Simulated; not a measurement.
A set of 12 reactions (ligand exchange), with CCSD(T)/CBS values in kJ/mol:

```
                                                                reaction      ΔE
      `[SiH3][SiH]1[CH2][AlH]1` + H₂Se → `[SeH][SiH]1[CH2][AlH]1` + SiH₄   -56.8
                        `C[SiH](F)N=C=O` + HCl → `C[SiH](Cl)N=C=O` + H–F    41.7
                                             `CNBF` + NH₃ → `CNBN` + H–F    46.3
                          `CO[SiH](Cl)C#N` + HI → `CO[SiH](Cl)I` + `C#N`   -45.6
                     `C[Se][AlH][OH]` + HCl → `[OH][AlH][Cl]` + `C[SeH]`   -50.2
    `[NH2][Hf]([NH2])([F])[Cl]` + H–F → `[NH2][Hf]([NH2])([F])[F]` + HCl    -6.8
     `O[SiH](O)/C=C/[SiH3]` + `N=CCl` → `[SiH3]/N=C/Cl` + `C=C[SiH](O)O`   -51.0
`CC[O][Zr]([Cl])([O]CC)[O]CC` + H–F → `CC[O][Zr]([F])([O]CC)[O]CC` + HCl     0.4
`NC(=O)[SiH3]` + `[OH][In]([F])[SH]` → `[F][In]([SH])[O][SiH3]` + `NC=O`  -117.6
          `[BH2][AlH][S]C` + `C[SiH](O)F` → `BO[SiH](C)F` + `C[S][AlH2]`  -166.8
       `OCO[SiH2]O` + `O[Si](F)(Cl)Cl` → `O[SiH2]O[Si](F)(Cl)Cl` + `OCO`   -21.3
                       `C#C[Si](F)(F)Cl` + NH₃ → `N[Si](F)(F)Cl` + `C#C`   -33.5
```

Isolated molecules relaxed with PBE0-D4/def2-TZVP; ΔE leaves out vibrations. CCSD(T)/CBS adds triple-zeta CCSD(T) − MP2 to the extrapolated MP2 energy (def2 sets, frozen cores). This one scheme is used for every species. Double bonds are as drawn, so ΔE can hold a change between cis and trans. Functionals use def2-TZVPP. B3LYP here is the variant with VWN-RPA as its local correlation; programs differ in this. Elements past krypton have def2 core potentials. For Hf, I, In, Se, Zr outer-core shells are correlated without core-valence functions, which leaves a few kJ/mol of doubt a bond. Scalar relativity is left out up to krypton. Each species was taken in one conformer, which may not be the lowest.

**Question.** Give the mean, mean absolute and largest difference (level minus CCSD(T)/CBS, kJ/mol) for: PBE-D4, PBE0-D4, B3LYP-D4, ωB97M-V, PBE, PBE0, B3LYP, HF/def2-TZVPP, SCS-MP2/def2-TZVPP, CCSD/def2-TZVPP, CCSD(T)/def2-TZVPP, MP2/def2-QZVPP, SCS-MP2/def2-QZVPP, MP2/CBS(def2). (Estimate.)

**Answer.** Computed: 
| level | mean | mean absolute | largest |
| --- | --- | --- | --- |
| PBE-D4 | 2.9 | 6.8 | 22.9 |
| PBE0-D4 | 1.6 | 3.4 | 10.5 |
| B3LYP-D4 | -1.0 | 4.5 | -9.0 |
| ωB97M-V | -1.2 | 4.3 | -9.4 |
| PBE | 2.9 | 6.8 | 22.3 |
| PBE0 | 1.6 | 3.4 | 10.2 |
| B3LYP | -1.0 | 6.7 | -13.6 |
| HF/def2-TZVPP | -4.4 | 11.9 | -29.3 |
| SCS-MP2/def2-TZVPP | -1.4 | 4.7 | -9.1 |
| CCSD/def2-TZVPP | 0.3 | 4.0 | 11.2 |
| CCSD(T)/def2-TZVPP | 1.1 | 2.8 | 10.4 |
| MP2/def2-QZVPP | -2.0 | 4.1 | -8.8 |
| SCS-MP2/def2-QZVPP | -2.2 | 3.7 | -8.6 |
| MP2/CBS(def2) | -2.3 | 4.8 | -9.7 |

The largest T1 diagnostic in the set is 0.016, for `NC(=O)[SiH3]` (customary mark 0.02).

CCSD(T)/CBS is a level of theory with its own doubt, and the functionals carry their triple-zeta basis error, so these figures describe this set and don't rank the functionals.

Wall times of runs on species here (2 to 26 atoms): PBE-D4/def2-TZVPP single point (41 runs), 0.2 to 63 s each on 2 to 11 threads, plus one NVIDIA H100 GPU for 4 of the runs; B3LYP-D4/def2-TZVPP single point (41 runs), 0.25 to 23 s each on 2 to 11 threads, plus one NVIDIA H100 GPU for 4 of the runs; wB97M-V/def2-TZVPP single point (41 runs), 0.55 to 74 s each on 2 to 11 threads, plus one NVIDIA H100 GPU for 4 of the runs; CCSD(T)/def2-QZVPP single point (13 runs), 0.75 s to 3.2 min each on 2 threads, plus one NVIDIA H100 GPU for 4 of the runs; PBE0-D4/def2-TZVP relaxation (41 runs), 0.65 s to 3 min each on 2 to 11 threads, plus one NVIDIA H100 GPU for 4 of the runs; PBE0-D4/def2-TZVP vibrational analysis (30 runs), 1.2 s to 5.2 min each on 2 to 4 threads. They ran on various AMD EPYC, Arm Neoverse and Intel Xeon processors (where recorded). Some hosts and some GPUs were shared, so the times are rough. The program was a development build.
